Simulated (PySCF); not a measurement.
**Electric field gradients and quadrupole coupling constants**

Species: C₅H₁₆NPSi.
Geometry (GFN2-xTB, Å), atoms numbered from 1 in this order:
```xyz
24
C5H16NPSi angstrom
C      0.769   -1.658    0.139
N      0.436   -0.248    0.156
Si     1.618    0.952   -0.173
P      3.585   -0.073   -0.494
C     -0.993    0.067    0.130
C     -1.777   -0.874    1.055
C     -1.531   -0.052   -1.302
C     -1.222    1.495    0.624
H      0.552   -2.124    1.103
H      1.835   -1.776   -0.057
H      0.225   -2.194   -0.642
H      1.400    1.722   -1.413
H      1.717    1.907    0.945
H      4.287    1.111   -0.547
H      3.867   -0.243    0.846
H     -1.351   -0.860    2.054
H     -1.778   -1.894    0.684
H     -2.810   -0.540    1.119
H     -1.394   -1.060   -1.685
H     -2.592    0.183   -1.329
H     -1.001    0.639   -1.952
H     -0.807    1.620    1.620
H     -0.759    2.218   -0.039
H     -2.289    1.702    0.664
```

Field gradients from the PBE0/pcSseg-1 density (PySCF, non-relativistic), principal values in atomic units, ordered |Vxx| ≤ |Vyy| ≤ |Vzz|:

```json
{"atom": "N2", "Vxx": "0.4149", "Vyy": "0.7653", "Vzz": "-1.1802"}
```

Problem. Find the asymmetry η = (Vxx − Vyy)/Vzz and the couplings χ = eQV/h (234.96 MHz × Q in barn × V in au), with Q(14N) = 0.02044 b.

Solution. 
| atom | environment | nucleus | η | χzz (MHz) | χxx (MHz) | χyy (MHz) |
| --- | --- | --- | --- | --- | --- | --- |
| N2 | silicon-bound nitrogen | 14N | 0.30 | -5.67 | 1.99 | 3.68 |

The tensor is traceless: Vxx + Vyy + Vzz = 0.

Problem. What is Vzz at N2 in SI units (1 au = 9.71736 × 10²¹ V/m²)?

Solution. -1.1802 au = -11.469 × 10²¹ V/m².

Were the hydrogens deuterons (Q(2H) = 0.00286 b), χzz would run from 102 kHz (H12) to 214 kHz (H23, H19, H17, H22 and 1 more).

The structure is a single GFN2-xTB conformer in the gas phase; no vibrational or solvent corrections. GFN2-xTB bond lengths can be off by several hundredths of an ångström, more for odd bonds, and the gradients follow them. With a basis this small, the couplings can be 20 % off.

Timing: the PBE0/pcSseg-1 NMR shielding run behind this (24 atoms in its input) took 64 s on one thread of Arm Neoverse V2, with a peak memory of 1.1 GiB. The host was shared with other jobs.
